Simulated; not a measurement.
The inner images of a band of C₂H₄BCl (8 atoms, charge 0, multiplicity 1) are given out of order.

All numbers below come from RKS r2SCAN-D4/6-31G* in the program.

Image 0:

```xyz
8
Properties=species:S:1:pos:R:3
B -0.574 1.091 -1.120
C 0.152 0.020 -0.612
C 0.284 -0.362 0.818
Cl -0.533 -1.975 1.193
H -1.167 2.006 -1.566
H 0.688 -0.615 -1.325
H -0.174 0.356 1.500
H 1.325 -0.521 1.111
```

Image 6:

```xyz
8
Properties=species:S:1:pos:R:3
B -0.325 1.256 -0.401
C -0.041 -0.249 -0.486
C 0.298 -0.892 0.648
Cl 0.656 -2.584 0.749
H -0.631 1.885 -1.374
H -0.098 -0.827 -1.410
H -0.238 1.807 0.662
H 0.379 -0.397 1.613
```

Put them in order from the first end to the last, with their energies above the first end.
A.
```xyz
8
Properties=species:S:1:pos:R:3
B -0.266 1.133 -0.387
C 0.379 -0.212 -0.660
C 0.359 -0.749 0.582
Cl -0.144 -2.360 0.987
H -1.130 1.539 -1.112
H 0.291 -0.834 -1.550
H -0.101 1.657 0.675
H 0.613 -0.174 1.466
```
B.
```xyz
8
Properties=species:S:1:pos:R:3
B -0.322 0.938 -0.492
C 0.470 -0.189 -0.859
C 0.306 -0.396 0.534
Cl -0.662 -1.831 1.151
H -1.235 1.630 -0.813
H 0.628 -0.925 -1.632
H -0.222 0.965 0.796
H 1.038 -0.191 1.315
```
C.
```xyz
8
Properties=species:S:1:pos:R:3
B -0.484 0.985 -0.990
C 0.308 -0.134 -0.815
C 0.252 -0.291 0.671
Cl -0.652 -1.811 1.208
H -1.218 1.901 -0.940
H 0.840 -0.842 -1.438
H -0.274 0.555 1.145
H 1.228 -0.363 1.159
```
D.
```xyz
8
Properties=species:S:1:pos:R:3
B -0.280 1.025 -0.387
C 0.467 -0.214 -0.770
C 0.367 -0.625 0.535
Cl -0.476 -2.051 1.110
H -1.208 1.507 -0.973
H 0.413 -0.892 -1.619
H -0.162 1.388 0.747
H 0.879 -0.140 1.357
```
E.
```xyz
8
Properties=species:S:1:pos:R:3
B -0.297 1.216 -0.406
C 0.192 -0.222 -0.562
C 0.330 -0.839 0.628
Cl 0.292 -2.553 0.871
H -0.983 1.719 -1.249
H 0.139 -0.817 -1.474
H -0.103 1.788 0.630
H 0.430 -0.292 1.563
```

C (+2.9 kcal/mol), B (+19.7 kcal/mol), D (+2.2 kcal/mol), A (-13.1 kcal/mol), E (-20.6 kcal/mol).

Time of the run: 2.9 min on 2 threads of Arm Neoverse V2, on a shared host, peak memory 0.14 GiB.
